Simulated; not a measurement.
Effect of the nuclear size on neutral flerovium, [Rn] 5f14 6d10 7s2 7p2. Calculated with a radial shooting solver on a logarithmic mesh with Libxc functionals: Dirac Kohn-Sham, LDA (Slater exchange, Perdew-Wang correlation), spin-unpolarised, spherical densities, finite nucleus; open shells are shared between the two j in proportion to 2j + 1; Fermi nuclear charge, rms radius 6.1 fm. The rms radius is varied about that value; shifts are against it.

| rms radius (fm) | total energy shift (eV) | density at nucleus (e/bohr^3) | 1s1/2 shift (meV) | 2s1/2 shift (meV) | 6s1/2 shift (meV) | 6p1/2 shift (meV) | 7s1/2 shift (meV) | 7p1/2 shift (meV) | 7p3/2 shift (meV) |
|---|---|---|---|---|---|---|---|---|---|
| 5.3834 | -737 | 4.718e+07 | -259000 | -56700 | -299 | -45.1 | -38.8 | -1.95 | 2.04 |
| 5.6825 | -431 | 4.476e+07 | -152000 | -33200 | -175 | -26.4 | -22.7 | -1.15 | 1.20 |
| 6.1036 | 0 | 4.175e+07 | 0.000 | 0.000 | 0.000 | 0.000 | 0.000 | 0.000 | 0.000 |
| 6.5247 | 432 | 3.913e+07 | 152000 | 33200 | 175 | 26.6 | 22.7 | 1.16 | -1.20 |
| 7.306 | 1240 | 3.503e+07 | 435000 | 94800 | 500 | 76.4 | 64.7 | 3.33 | -3.45 |

Slopes of the eigenvalues against <r^2> in GHz/fm^2, as finite differences over the two radii next to the reference (eigenvalue slopes, not the field-shift constants of lines): 1s1/2 7140000, 2s1/2 1560000, 6s1/2 8230, 6p1/2 1250, 7s1/2 1070, 7p1/2 54.2, 7p3/2 -56.4.

Run times: 5 timed runs behind this needed 0.25 s of wall time each, on one thread (processor not recorded).
